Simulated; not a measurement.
The geometry has C3 symmetry (within 0.05 Å) and had no frequency check at the DFT level, so a distortion to lower symmetry isn't ruled out.

Species: Al7N7H20 rod of 2 cages (charge 0, multiplicity 1).

Level of theory: PBE-D3(BJ)/def2-SVP. No frequencies were computed at this level.

Input:
```yaml
crystal:
  periodic: [false, false, false]
  atoms:
    - { symbol: Al, position_ang: [1.637444, -0.501627, -0.86507] }
    - { symbol: N, position_ang: [0.686043, -1.59732, 0.343623] }
    - { symbol: N, position_ang: [0.343647, 0.685987, -1.597274] }
    - { symbol: N, position_ang: [2.638279, 0.718586, 0.410383] }
    - { symbol: Al, position_ang: [-0.740549, -2.66975, -0.420422] }
    - { symbol: Al, position_ang: [-0.42045, -0.740594, -2.669689] }
    - { symbol: Al, position_ang: [-0.501537, -0.865089, 1.637449] }
    - { symbol: Al, position_ang: [-0.865044, 1.637438, -0.501597] }
    - { symbol: Al, position_ang: [1.718047, 1.718054, 1.718003] }
    - { symbol: N, position_ang: [-1.717268, -1.71728, -1.717215] }
    - { symbol: N, position_ang: [-1.597207, 0.343667, 0.686085] }
    - { symbol: N, position_ang: [0.718649, 0.410408, 2.638277] }
    - { symbol: N, position_ang: [0.410426, 2.638282, 0.718556] }
    - { symbol: Al, position_ang: [-2.669669, -0.420476, -0.740448] }
    - { symbol: H, position_ang: [2.961285, -0.950845, -1.51333] }
    - { symbol: H, position_ang: [1.318095, -2.308328, 0.726421] }
    - { symbol: H, position_ang: [0.726448, 1.318058, -2.30827] }
    - { symbol: H, position_ang: [3.306446, 0.059294, 0.81209] }
    - { symbol: H, position_ang: [3.198745, 1.290522, -0.222651] }
    - { symbol: H, position_ang: [-0.172761, -4.026003, -0.907616] }
    - { symbol: H, position_ang: [-1.746949, -2.625355, 0.86965] }
    - { symbol: H, position_ang: [0.869757, -1.746797, -2.62539] }
    - { symbol: H, position_ang: [-0.907595, -0.172758, -4.025979] }
    - { symbol: H, position_ang: [-0.950353, -1.512976, 2.961587] }
    - { symbol: H, position_ang: [-1.513263, 2.961318, -0.950793] }
    - { symbol: H, position_ang: [2.597291, 2.597379, 2.597208] }
    - { symbol: H, position_ang: [-2.307161, -2.307115, -2.30707] }
    - { symbol: H, position_ang: [-2.308186, 0.726507, 1.318153] }
    - { symbol: H, position_ang: [0.059363, 0.812081, 3.306473] }
    - { symbol: H, position_ang: [1.290642, -0.222607, 3.198707] }
    - { symbol: H, position_ang: [-0.222604, 3.198756, 1.290492] }
    - { symbol: H, position_ang: [0.812115, 3.306438, 0.05924] }
    - { symbol: H, position_ang: [-2.625751, 0.869696, -1.746694] }
    - { symbol: H, position_ang: [-4.026099, -0.907429, -0.172684] }
basis:
  gaussian: { orbitals: def2-svp }
hamiltonian:
  xc: pbe
  dispersion: d3bj
relax:
  max_steps: 150
  f_tol: 0.02
scf:
  lower_state_search: "off"
```

Output:

```
Functional definition: PBE
these checks for a lower state are left out or cut short: stability, starts, cluster_reference, orbital_swaps, neighbouring_geometries, increment
3715 factors; their error is unknown
mean field evaluation 1: about -56839.9040 eV, gradient 1.6e2 eV
mean field evaluation 2: about -56674.1119 eV, gradient 2.9e2 eV
mean field evaluation 4: about -56887.4847 eV, gradient 2.2e1 eV
mean field evaluation 8: about -56888.6776 eV, gradient 5.5e-1 eV
mean field evaluation 16: about -56888.4839 eV, gradient 5.6e-3 eV
mean field -56888.48390342 eV, -2090.6132230514 hartree, gradient 3.9e-6 eV, S^2 0.000000; 0 other end points of the search recorded, 0 dependent functions left out
reference -56888.48397998 eV, -2090.6132258647 hartree; 80, 80 occupied and 244, 244 virtual orbitals, 3715 factors
relax step   1: F+E_penalty+E_count = -56890.09236074 eV  Δ(F+E_penalty+E_count) = +0.000e0 eV  max|allowed force component| = 9.382e-1 eV/Å  Δτ_max = 0.0000 Å  (21 SCF iters, accepted)
these checks for a lower state are left out or cut short: stability, starts, cluster_reference, orbital_swaps, neighbouring_geometries, increment
3715 factors; their error is unknown
mean field evaluation 32: about -56889.0805 eV, gradient 2.8e-6 eV
mean field -56889.08046664 eV, -2090.6351463453 hartree, gradient 2.8e-6 eV, S^2 0.000000; 0 other end points of the search recorded, 0 dependent functions left out
reference -56889.08054378 eV, -2090.6351491801 hartree; 80, 80 occupied and 244, 244 virtual orbitals, 3715 factors
relax step   2: F+E_penalty+E_count = -56890.65382344 eV  Δ(F+E_penalty+E_count) = -5.615e-1 eV  max|allowed force component| = 3.162e-1 eV/Å  Δτ_max = 0.1782 Å  (19 SCF iters, accepted)
these checks for a lower state are left out or cut short: stability, starts, cluster_reference, orbital_swaps, neighbouring_geometries, increment
3715 factors; their error is unknown
mean field -56889.19499729 eV, -2090.6393552691 hartree, gradient 1.9e-6 eV, S^2 0.000000; 0 other end points of the search recorded, 0 dependent functions left out
reference -56889.19507485 eV, -2090.6393581194 hartree; 80, 80 occupied and 244, 244 virtual orbitals, 3715 factors
relax step   3: F+E_penalty+E_count = -56890.75377712 eV  Δ(F+E_penalty+E_count) = -9.995e-2 eV  max|allowed force component| = 9.418e-2 eV/Å  Δτ_max = 0.0835 Å  (19 SCF iters, accepted)
these checks for a lower state are left out or cut short: stability, starts, cluster_reference, orbital_swaps, neighbouring_geometries, increment
3715 factors; their error is unknown
mean field -56889.20516965 eV, -2090.6397290963 hartree, gradient 1.8e-6 eV, S^2 0.000000; 0 other end points of the search recorded, 0 dependent functions left out
reference -56889.20524724 eV, -2090.6397319478 hartree; 80, 80 occupied and 244, 244 virtual orbitals, 3715 factors
relax step   4: F+E_penalty+E_count = -56890.76174221 eV  Δ(F+E_penalty+E_count) = -7.965e-3 eV  max|allowed force component| = 5.263e-2 eV/Å  Δτ_max = 0.0166 Å  (21 SCF iters, accepted)
these checks for a lower state are left out or cut short: stability, starts, cluster_reference, orbital_swaps, neighbouring_geometries, increment
3715 factors; their error is unknown
mean field -56889.20632902 eV, -2090.6397717023 hartree, gradient 1.7e-6 eV, S^2 0.000000; 0 other end points of the search recorded, 0 dependent functions left out
reference -56889.20640657 eV, -2090.6397745524 hartree; 80, 80 occupied and 244, 244 virtual orbitals, 3715 factors
relax step   5: F+E_penalty+E_count = -56890.76454300 eV  Δ(F+E_penalty+E_count) = -2.801e-3 eV  max|allowed force component| = 7.525e-2 eV/Å  Δτ_max = 0.0344 Å  (21 SCF iters, accepted)
these checks for a lower state are left out or cut short: stability, starts, cluster_reference, orbital_swaps, neighbouring_geometries, increment
3715 factors; their error is unknown
mean field -56889.20974715 eV, -2090.6398973166 hartree, gradient 1.8e-6 eV, S^2 0.000000; 0 other end points of the search recorded, 0 dependent functions left out
reference -56889.20982476 eV, -2090.6399001687 hartree; 80, 80 occupied and 244, 244 virtual orbitals, 3715 factors
relax step   6: F+E_penalty+E_count = -56890.76764353 eV  Δ(F+E_penalty+E_count) = -3.101e-3 eV  max|allowed force component| = 3.072e-2 eV/Å  Δτ_max = 0.0288 Å  (21 SCF iters, accepted)
these checks for a lower state are left out or cut short: stability, starts, cluster_reference, orbital_swaps, neighbouring_geometries, increment
3715 factors; their error is unknown
mean field evaluation 64: about -56889.2098 eV, gradient 1.5e-4 eV
mean field -56889.20984075 eV, -2090.6399007562 hartree, gradient 1.8e-6 eV, S^2 0.000000; 0 other end points of the search recorded, 0 dependent functions left out
reference -56889.20991837 eV, -2090.6399036086 hartree; 80, 80 occupied and 244, 244 virtual orbitals, 3715 factors
relax step   7: F+E_penalty+E_count = -56890.76823655 eV  Δ(F+E_penalty+E_count) = -5.930e-4 eV  max|allowed force component| = 1.435e-2 eV/Å  Δτ_max = 0.0105 Å  (22 SCF iters, accepted)
Total energy: -56890.76831417 eV, -2090.6971735979 hartree
Atom 0 at     1.664014    -0.513341    -0.901714 Å, force    -0.007850     0.000780    -0.006840 eV/Å
Atom 1 at     0.682157    -1.629589     0.316337 Å, force     0.003475     0.014354     0.000336 eV/Å
Atom 2 at     0.316245     0.682290    -1.629553 Å, force     0.000466     0.003567     0.014331 eV/Å
Atom 3 at     2.666800     0.729138     0.394081 Å, force    -0.002052    -0.005048    -0.004477 eV/Å
Atom 4 at    -0.738952    -2.776728    -0.420634 Å, force    -0.002941    -0.002407     0.001251 eV/Å
Atom 5 at    -0.420801    -0.738844    -2.776651 Å, force     0.001397    -0.003265    -0.002323 eV/Å
Atom 6 at    -0.513345    -0.901481     1.664044 Å, force     0.000920    -0.006726    -0.007770 eV/Å
Atom 7 at    -0.901678     1.664042    -0.513039 Å, force    -0.006842    -0.007747     0.000909 eV/Å
Atom 8 at     1.730915     1.730796     1.730762 Å, force     0.004842     0.004874     0.004855 eV/Å
Atom 9 at    -1.685542    -1.685682    -1.685557 Å, force    -0.004414    -0.003904    -0.004167 eV/Å
Atom 10 at    -1.629907     0.316434     0.682414 Å, force     0.014111     0.000154     0.003066 eV/Å
Atom 11 at     0.729233     0.394204     2.666728 Å, force    -0.004881    -0.004516    -0.001946 eV/Å
Atom 12 at     0.394336     2.666814     0.729101 Å, force    -0.004037    -0.002063    -0.005371 eV/Å
Atom 13 at    -2.776763    -0.420803    -0.738989 Å, force    -0.001996     0.001105    -0.002702 eV/Å
Atom 14 at     3.019065    -0.989816    -1.621596 Å, force     0.003862    -0.002989     0.001371 eV/Å
Atom 15 at     1.353040    -2.289227     0.746043 Å, force    -0.002233    -0.000370    -0.000192 eV/Å
Atom 16 at     0.745741     1.353266    -2.289229 Å, force    -0.000183    -0.002206    -0.000473 eV/Å
Atom 17 at     3.392243     0.121044     0.807985 Å, force     0.001431     0.003507    -0.000311 eV/Å
Atom 18 at     3.224457     1.341750    -0.223178 Å, force    -0.000361     0.000311    -0.000547 eV/Å
Atom 19 at    -0.310340    -4.252991    -0.858106 Å, force     0.001143    -0.001208     0.000876 eV/Å
Atom 20 at    -1.693337    -2.575415     0.916237 Å, force     0.000260     0.001696     0.002657 eV/Å
Atom 21 at     0.916184    -1.693097    -2.575240 Å, force     0.002804     0.000329     0.001763 eV/Å
Atom 22 at    -0.858231    -0.310449    -4.252977 Å, force     0.000818     0.001200    -0.001223 eV/Å
Atom 23 at    -0.989700    -1.621575     3.019025 Å, force    -0.003015     0.001329     0.003829 eV/Å
Atom 24 at    -1.621740     3.018988    -0.989532 Å, force     0.001273     0.003807    -0.002989 eV/Å
Atom 25 at     2.657261     2.657033     2.657013 Å, force    -0.000859    -0.000827    -0.000803 eV/Å
Atom 26 at    -2.281645    -2.281758    -2.281657 Å, force     0.002326     0.002267     0.002323 eV/Å
Atom 27 at    -2.289777     0.745878     1.353215 Å, force    -0.000508    -0.000128    -0.001966 eV/Å
Atom 28 at     0.121232     0.808041     3.392285 Å, force     0.003451    -0.000188     0.001397 eV/Å
Atom 29 at     1.341834    -0.223210     3.224231 Å, force     0.000347    -0.000461    -0.000452 eV/Å
Atom 30 at    -0.222707     3.224912     1.341511 Å, force    -0.000753    -0.000292     0.000566 eV/Å
Atom 31 at     0.808407     3.391850     0.120623 Å, force    -0.000392     0.001293     0.003710 eV/Å
Atom 32 at    -2.575430     0.916090    -1.693322 Å, force     0.001646     0.002827     0.000215 eV/Å
Atom 33 at    -4.252994    -0.858440    -0.310456 Å, force    -0.001258     0.000945     0.001099 eV/Å
Dipole moment:     0.923332     0.923468     0.923167 e Å
Checks for a lower state left out: stability, starts, cluster_reference, orbital_swaps, neighbouring_geometries, increment
```

Cost: about 3 core-minutes (a rough figure).
